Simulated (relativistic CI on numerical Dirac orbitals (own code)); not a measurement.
Ac⁴⁰⁺: computed level list

Calculated at this level of theory: Dirac-Coulomb-Breit CI, KLI orbitals optimised for each configuration, model QED (radiative potential, 1s self-energy scaled to tabulated hydrogen-like ionisation energies), unscaled Slater integrals (own radial code, finite nucleus).

Configurations in the expansion (outside the closed core [Ar] 3d10): 4s²4p⁶4d¹⁰4f³, 4s²4p⁶4d⁹4f⁴, 4s²4p⁶4d¹⁰4f²5s, 4s²4p⁵4d¹⁰4f⁴, 4s²4p⁶4d¹⁰4f²5p, 4s²4p⁶4d¹⁰4f5s², 4s4p⁶4d¹⁰4f⁴, 4s²4p⁴4d¹⁰4f⁵, 4s²4p⁶4d¹⁰4f5s5p, 4s²4p⁶4d¹⁰4f²5d, 4s²4p⁶4d⁹4f³5s, 4s²4p⁶4d¹⁰4f5p², 4s²4p⁶4d¹⁰4f5s5d, 4s²4p⁶4d⁹4f²5s², 4s²4p⁶4d¹⁰4f²5f, 4s²4p⁶4d⁹4f³5p, 4s²4p⁶4d¹⁰4f5p5d, 4s²4p⁶4d¹⁰4f²5g, 4p⁶4d¹⁰4f⁵, 4s²4p⁶4d¹⁰4f²6s, 4s²4p⁶4d¹⁰4f5d², 4s²4p⁶4d¹⁰4f²6p, 4s²4p⁵4d¹⁰4f³5s, 4s²4p⁵4d¹⁰4f²5s², 4s²4p⁶4d¹⁰4f²6d, 4s²4p⁶4d¹⁰4f²6g, 4s²4p⁶4d¹⁰4f²7s, 4s4p⁶4d¹⁰4f²5s², 4p⁶4d¹⁰4f⁴5s. Levels of other configurations are missing.

The lowest level is 4s²4p⁶4d¹⁰4f³ ⁴I°9/2, with 67 % of that term; Hund's rules for 4s²4p⁶4d¹⁰4f³ give ⁴I° with J = 9/2, in agreement.

```
No.  Configuration  Term     J   E (eV)    %  Next component (%)
  1  4s²4p⁶4d¹⁰4f³   ⁴I°   9/2    0.000   67              28 ²H°
  2  4s²4p⁶4d¹⁰4f³   ⁴F°   3/2    7.051   41              39 ²D°
  3  4s²4p⁶4d¹⁰4f³   ⁴I°  11/2   10.050   90              10 ²H°
  4  4s²4p⁶4d¹⁰4f³   ⁴G°   5/2   11.189   48              27 ²F°
  5  4s²4p⁶4d¹⁰4f³   ²G°   9/2   14.017   35              25 ⁴I°
  6  4s²4p⁶4d¹⁰4f³   ⁴I°  13/2   15.512   56              38 ²K°
  7  4s²4p⁶4d¹⁰4f³   ⁴F°   5/2   16.468   64              20 ⁴G°
  8  4s²4p⁶4d¹⁰4f³   ⁴S°   3/2   16.715   42              28 ⁴F°
  9  4s²4p⁶4d¹⁰4f³   ²G°   7/2   16.797   53              29 ⁴F°
 10  4s²4p⁶4d¹⁰4f³   ²K°  15/2   18.982   44              28 ²L°
 11  4s²4p⁶4d¹⁰4f³   ⁴G°   7/2   19.642   65              22 ⁴F°
 12  4s²4p⁶4d¹⁰4f³   ²H°  11/2   22.220   42              36 ²I°
 13  4s²4p⁶4d¹⁰4f³   ⁴D°   1/2   22.223   57              43 ²P°
 14  4s²4p⁶4d¹⁰4f³   ⁴D°   3/2   22.376   43              33 ²D°
 15  4s²4p⁶4d¹⁰4f³   ⁴D°   5/2   22.528   40              35 ²D°
 16  4s²4p⁶4d¹⁰4f³   ⁴F°   9/2   23.492   30              27 ²H°
 17  4s²4p⁶4d¹⁰4f³   ²K°  13/2   23.870   51              44 ⁴I°
 18  4s²4p⁶4d¹⁰4f³   ²H°   9/2   27.067   38              34 ⁴G°
 19  4s²4p⁶4d¹⁰4f³   ²L°  15/2   27.593   50              50 ⁴I°
 20  4s²4p⁶4d¹⁰4f³   ⁴F°   7/2   27.751   45              43 ²G°
 21  4s²4p⁶4d¹⁰4f³   ²H°  11/2   28.194   75              12 ²I°
 22  4s²4p⁶4d¹⁰4f³   ²D°   3/2   29.247   34              32 ⁴S°
 23  4s²4p⁶4d¹⁰4f³   ²D°   5/2   31.098   72              17 ⁴F°
 24  4s²4p⁶4d¹⁰4f³   ²H°   9/2   32.041   53              24 ⁴G°
 25  4s²4p⁶4d¹⁰4f³   ⁴D°   7/2   32.568   77              13 ²F°
 26  4s²4p⁶4d¹⁰4f³   ⁴G°  11/2   32.680   47              34 ²I°
 27  4s²4p⁶4d¹⁰4f³   ²P°   1/2   33.068   57              43 ⁴D°
 28  4s²4p⁶4d¹⁰4f³   ²I°  13/2   33.862   89              10 ²K°
 29  4s²4p⁶4d¹⁰4f³   ²L°  17/2   34.668  100                    
 30  4s²4p⁶4d¹⁰4f³   ²D°   3/2   34.984   47              36 ⁴D°
 31  4s²4p⁶4d¹⁰4f³   ²F°   5/2   36.562   51              32 ⁴D°
 32  4s²4p⁶4d¹⁰4f³   ²K°  15/2   38.472   56              22 ⁴I°
 33  4s²4p⁶4d¹⁰4f³   ²G°   9/2   38.961   65              16 ⁴F°
 34  4s²4p⁶4d¹⁰4f³   ²G°   7/2   41.307   47              43 ²F°
 35  4s²4p⁶4d¹⁰4f³   ²F°   7/2   42.386   58              30 ²G°
 36  4s²4p⁶4d¹⁰4f³   ²G°   9/2   43.143   70              24 ²H°
 37  4s²4p⁶4d¹⁰4f³   ²D°   3/2   43.640   47              36 ²P°
 38  4s²4p⁶4d¹⁰4f³   ²H°  11/2   43.774   55              26 ⁴G°
 39  4s²4p⁶4d¹⁰4f³   ²D°   5/2   46.350   59              23 ²F°
 40  4s²4p⁶4d¹⁰4f³   ²F°   5/2   57.218   93               4 ²D°
 41  4s²4p⁶4d¹⁰4f³   ²F°   7/2   57.579   72              19 ²G°
 42     4d⁹4f⁴(3H)    ⁴H   9/2  278.547   21               19 ⁶I
 43     4d⁹4f⁴(5I)    ⁶H   7/2  279.689   24               20 ⁶I
 44     4d⁹4f⁴(5I)    ⁶H   5/2  282.143   34               23 ⁶G
 45     4d⁹4f⁴(3H)    ⁴I  11/2  282.377   20               19 ⁶K
 46     4d⁹4f⁴(5I)    ⁶G   3/2  283.275   60               26 ⁴F
 47     4d⁹4f⁴(3F)    ⁴P   1/2  284.988   34               20 ⁶D
 48     4d⁹4f⁴(3F)    ⁴D   3/2  285.787   21               14 ⁴P
 49   4s²4p⁶4d⁹4f⁴    ⁴K  13/2  286.497   18               17 ⁶K
 50     4d⁹4f⁴(5I)    ⁶H  11/2  286.943   27               19 ⁶I
 51     4d⁹4f⁴(3F)    ⁴D   5/2  287.022   19               13 ⁴P
 52   4s²4p⁶4d⁹4f⁴    ⁴F   9/2  288.203   17               13 ⁶I
 53     4d⁹4f⁴(5I)    ⁶H   9/2  289.226   32               22 ⁴I
 54     4d⁹4f⁴(5I)    ⁶I  13/2  289.290   32               11 ⁶K
 55     4d⁹4f⁴(5F)    ⁶F   7/2  290.227   25               18 ⁴F
 56     4d⁹4f⁴(5F)    ⁶P   3/2  290.269   36               27 ⁶D
 57     4d⁹4f⁴(5G)    ⁶F   5/2  290.666   35               21 ⁶D
 58     4d⁹4f⁴(3F)    ²H   9/2  290.869   14               14 ⁴G
 59     4d⁹4f⁴(5I)    ⁶K  15/2  291.272   27               16 ⁶I
 60     4d⁹4f⁴(5I)    ⁶G   7/2  291.648   26               23 ⁴H
 61     4d⁹4f⁴(5I)    ⁶G   5/2  292.071   33               22 ⁴G
 62     4d⁹4f⁴(5G)    ⁶H  13/2  292.541   25               22 ⁴I
 63     4d⁹4f⁴(3F)    ⁴F   7/2  292.938   16               15 ²F
 64     4d⁹4f⁴(5I)    ⁴K  11/2  293.338   36               18 ⁴I
 65     4d⁹4f⁴(3K)    ⁴H   7/2  293.660   40               16 ²G
 66     4d⁹4f⁴(3K)    ⁴L  17/2  293.730   22               19 ⁶K
 67     4d⁹4f⁴(3G)    ⁴D   5/2  294.637   27               14 ⁶G
 68     4d⁹4f⁴(3K)    ⁴K  15/2  294.690   21               18 ⁶H
 69     4d⁹4f⁴(5G)    ⁶F   1/2  294.696   33               28 ⁴D
 70     4d⁹4f⁴(3G)    ⁴G  11/2  294.809   22               14 ⁶G
```

Energies count from the lowest computed level; ° marks odd parity. Percentages are summed over parent terms; the parents shown are those of the largest component, closed shells are left out there.

The mean weight of the leading LS term, summed over parents, in these 70 levels is 45 %, and that of the leading jj configuration (from the same eigenvectors) 81 %, so jj coupling describes them better and the LS labels are nominal.

At this charge energies of transitions that change n are usually good to better than 1 %, and those within a shell (Δn = 0) to a few per cent. Terms inside the open d or f shell come out 10 to 20 % too wide with unscaled integrals.

LS names give the leading component of a level, which can be under half, so a name can repeat, a term be missing and a line seem to break the LS rules.

Run time: the run behind this needed 17 s (wall time) on one thread (processor not recorded).
